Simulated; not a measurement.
The numbers below are computed, except where a source is named.
Species: neutral osmium. Configuration: [Kr] 4d10 4f14 5s2 5p4 5d6 6s2 5f2 (not the ground configuration). Level of theory: Dirac Kohn-Sham, exchange-only PBE, spin-unpolarised, spherical densities, point nucleus; open shells fill j = l - 1/2 first (a radial shooting solver on a logarithmic mesh with Libxc functionals).

X-ray form factor f0, the Fourier transform of the density (f0(0) = 76):

sin(theta)/lambda (1/angstrom)  f0 (electrons)
0.05                                    73.270
0.1                                     70.673
0.15                                    67.379
0.2                                     63.740
0.25                                    60.140
0.3                                     56.721
0.4                                     50.531
0.5                                     45.128
0.6                                     40.408
0.8                                     32.653
1                                       26.719
1.25                                    21.443
1.5                                     18.050
2                                       14.240

Cost: the calculation behind this needed 0.31 s on one thread (processor not recorded).
